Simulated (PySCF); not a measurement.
PySCF was given this input:
```python
from pyscf import gto, scf, cc

mol = gto.M(
    atom='''
C    -0.000000   -0.000000   -0.171477
H     0.000000    0.000000    1.028862
''',
    basis='def2-svp',
    charge=1,
    spin=0,
    verbose=4,
)

mf = scf.RHF(mol)
mf.kernel()

mycc = cc.CCSD(mf)
mycc.diis_space = 10
mycc.kernel()
et = mycc.ccsd_t()
print('E(CCSD(T)) = %.10f' % (mycc.e_tot + et))
mf.analyze()
```

What is the computed coupled-cluster correlation energy (without the perturbative part) (CCSD(T)/def2-SVP in PySCF)?

-0.1024 Eh

Give the nuclear repulsion energy at the level CCSD(T)/def2-SVP.

2.6451 Eh

What SCF-reference HOMO energy does CCSD(T)/def2-SVP give?

-23.51 eV

Predict the number of basis functions from CCSD(T)/def2-SVP.

19
